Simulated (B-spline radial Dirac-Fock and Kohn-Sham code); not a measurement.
X-ray emission lines of Bh³⁵⁺

System: Bh³⁵⁺, configuration 1s2 2s2 2p6 3s2 3p6 3d10 4s2 4p6 4d10 4f14 5s2 5p6 5d4 (predicted ground configuration).

Level of theory: ΔSCF Dirac-Fock with Breit, self-energy and vacuum polarisation, finite nucleus, configuration average; a radial finite-basis atomic code. A line energy is the difference of two single-hole energies; the list is a selection of electric-dipole transitions between resolved j subshells. Correlation and solid-state effects are left out.

```tsv
line	energy (keV)	wavelength (Å)
Kβ2'	167.152	0.074174
Kβ2''	166.580	0.074429
Kβ1	162.325	0.076380
Kβ3	160.324	0.077334
Kα1	144.386	0.085870
Kα2	136.103	0.091096
Lγ4	33.575	0.36928
Lγ3	32.094	0.38632
Lγ2	31.521	0.39333
Lγ1	31.404	0.39480
Lγ5	30.247	0.40990
Lβ3	27.267	0.45471
Lβ1	26.953	0.46000
Lβ4	25.266	0.49072
Lβ7	23.956	0.51755
Lη	23.738	0.52229
Lβ2	23.219	0.53398
Lβ15	23.121	0.53624
Lβ6	21.964	0.56449
Lα1	19.028	0.65159
Lα2	18.670	0.66409
Lℓ	15.455	0.80221
Mγ	5.2801	2.3481
Mβ	5.0122	2.4736
Mα1	4.6821	2.6481
Mα2	4.6542	2.6639
Mζ1	3.7381	3.3168
Mζ2	3.5236	3.5187
```

Values without a named source are computed, but for edge energies of neutral atoms, which are taken from tables.
